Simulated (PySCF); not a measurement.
# AtBr₃, singlet: computed properties

These are results of PBE0 in PySCF with At def2-SVP with ECP60, Br def2-SVP; scalar-relativistic core potentials, no spin–orbit coupling; density-fitted integrals, not measurements.

The structure is a minimum.

```xyz
4
charge 0 multiplicity 1, angstrom
At    0.0000    0.0000    0.0000
Br    2.6908    0.0000    0.0000
Br   -1.3454    2.3303    0.0000
Br   -1.3454   -2.3303    0.0000
```

* Point group: D3h
* Bond lengths: At–Br 2.691 Å (×3)
* Bond angles: Br–At–Br 120.0° (×3)
* Zero-point energy: 4.4 kJ/mol
* Heat capacity Cp at 298.15 K: 81.2 J/(mol K)
* Highest occupied level: -7.83 eV
* Entropy at 298.15 K and 1 bar: 396.7 J/(mol K)
* Principal quadrupole moments (Buckingham, traceless) about the centre of mass: -1.24, -1.24, 2.48 D Å
* Rotational constants: 0.01967, 0.01967, 0.009834 cm⁻¹
* Principal polarisabilities: 45.9, 139.5, 139.5 bohr³
* Rotational symmetry number: 6
* Lowest empty level: -4.31 eV
* Atomisation energy without zero-point energy: 422 kJ/mol
* Dipole moment: 0.00 D
* Enthalpy at 298.15 K above 0 K: 20.96 kJ/mol

Harmonic modes (masses in u: At 209.987, Br 78.918):
| symmetry | ω (cm⁻¹) | IR (km/mol, summed over degenerate members) |
| --- | --- | --- |
| e' | 31 | 0.1 |
| a2'' | 82 | 1.6 |
| a1' | 187 | 0.0 |
| e' | 205 | 89.9 |

In D3h the vibrations span 2e' + a2'' + a1'. The a1' mode carries no infrared intensity, as symmetry demands.

Charges (e):
| atom | Mulliken | Löwdin | polar tensor | Mayer order to At1 |
| --- | --- | --- | --- | --- |
| At1 | 0.75 | 0.63 | 1.40 | – |
| Br2,3,4 | -0.25 | -0.21 | -0.47 | 0.80 |

Mulliken populations on At1 (electrons outside its core potential): s 4.01, p 10.04, d 10.21.

Outer orbital energies (eV). occupied: -10.53, -9.05, -9.05, -8.90, -8.90, -8.81, -8.53, -7.83; empty: -4.31, -4.31, 5.68, 5.83.

Counting electrons, astatine keeps 4 of its valence electrons outside its bonds, so the VSEPR class is AX3E2 and the expected shape is T-shaped (C2v). The calculation gives D3h instead.

This need not be the most stable arrangement of these atoms. No spin–orbit coupling is included, which matters more the heavier the element.

The final relaxation and frequency run took about 110 core-seconds on a shared host.
